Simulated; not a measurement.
C₁₀H₈Br₂MnN₂⁻, that is Mn(bpy)Br2 with one electron more. Charge -1, multiplicity 5. Geometry PBE-D4/def2-SVP.

Cartesian coordinates in Å:
```
Mn -2.373 -0.399 0.579
N -0.913 -0.963 -0.829
C -1.077 -1.899 -1.789
C -0.064 -2.317 -2.645
C 1.230 -1.734 -2.487
C 1.426 -0.795 -1.486
C 0.350 -0.404 -0.639
C 0.455 0.539 0.443
C 1.617 1.306 0.744
C 1.611 2.212 1.794
C 0.417 2.376 2.559
C -0.688 1.602 2.220
N -0.692 0.692 1.220
H -2.090 -2.334 -1.851
H -0.265 -3.078 -3.413
H 2.065 -2.036 -3.138
H 2.422 -0.354 -1.330
H 2.519 1.185 0.125
H 2.510 2.805 2.022
H 0.357 3.093 3.391
H -1.644 1.706 2.762
Br -3.098 -2.535 1.542
Br -4.073 1.329 0.207
```

Single mean-field runs in def2-TZVP are fitted with def2-universal-jkfit. At PBE-D4/def2-TZVP, PBE0-D4/def2-TZVP the relaxed charge -1 quintet is spin-contaminated (final ⟨S²⟩ up to 6.94, 6.00 for a pure state).

Estimate the α-spin orbital energies around the gap (eV) with PBE-D4/def2-TZVP, PBE0-D4/def2-TZVP.


| orbital | PBE-D4/def2-TZVP | PBE0-D4/def2-TZVP |
| --- | --- | --- |
| HOMO−5 | -2.45 | -3.71 |
| HOMO−4 | -2.42 | -3.61 |
| HOMO−3 | -1.80 | -3.31 |
| HOMO−2 | -1.46 | -3.14 |
| HOMO−1 | -1.21 | -2.95 |
| HOMO | -0.80 | -2.66 |
| LUMO | 0.54 | 1.31 |
| LUMO+1 | 1.18 | 2.01 |
| LUMO+2 | 1.49 | 2.40 |
| LUMO+3 | 2.66 | 3.67 |
| LUMO+4 | 2.97 | 3.77 |
| LUMO+5 | 3.34 | 4.12 |
| β HOMO | -0.06 | -0.77 |
| β LUMO | 0.96 | 1.87 |

Wall times with 23 atoms in the input: PBE-D4/def2-TZVP single point, 8 s; PBE0-D4/def2-TZVP single point, 12 s. They ran on one NVIDIA H100 GPU, with 2 threads of AMD EPYC 7R13. Launch command: `dft run in.yaml --threads 2 --pin off --events-out ev --progress --plain --max-ram 32768MiB --backend cuda --devices 0, --max-vram 18GiB`. Each time covers all that its run computed. The hosts and some GPUs were shared with other jobs. The program was a development build.
